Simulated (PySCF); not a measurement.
Cl2Mg, charge -1, doublet, at a GFN2-xTB geometry (such geometries of metal compounds can be far from the true shape) (a state made from the parent by changing its charge; the spin is typed, not shown lowest) (in this run its highest filled SCF level lies above zero, so its values depend strongly on the basis, on diffuse functions most of all); M062X/def2-SVP (PySCF).

This input is right and runs as meant.

PySCF was given this input:
```python
from pyscf import gto, scf, dft

mol = gto.M(
    atom='''
Mg    0.00000000    0.00000000    0.00000000
Cl    0.00000000    0.00000000    2.32022441
Cl   -0.00000000   -0.00000000   -2.32022441
''',
    basis='def2-svp',
    charge=-1,
    spin=1,
    verbose=5,
)

mf = dft.UKS(mol)
mf.xc = 'm062x'
mf.kernel()
mf.analyze()
```

It converges to -1120.25936 Eh.

Edit:
```diff
     basis='def2-svp',
-    charge=-1,
     spin=1,
```

### Question
What happens when this is run?

### Answer
The charge was left out. The program stops before any SCF cycle: `RuntimeError: Electron number 46 and spin 1 are not consistent`.

Edit:
```diff
     spin=1,
+    unit='Bohr',
 )
```

### Question
What does the program do after this edit?

### Answer
unit='Bohr' was typed over coordinates in ångström. The run ends without an error, but with the wrong result: -1118.05288 Eh against -1120.25936 Eh for the correct input (2.21 Eh). Signs: nuclear repulsion 238.12 Eh in place of 126.01 Eh.

Edit:
```diff
 mf = dft.UKS(mol)
-mf.xc = 'm062x'
+mf0 = mf
+mf = mf0.density_fit(auxbasis='def2-universal-jkfit')
+mf0.xc = 'm062x'
 mf.kernel()
```

### Question
What does the program do after this edit?

### Answer
xc was set on the first object after density_fit() had made a second one. The run ends without an error, but with the wrong result: -1116.37476 Eh against -1120.25936 Eh for the correct input (3.88 Eh). Signs: functional in use LDA,VWN in place of m062x.
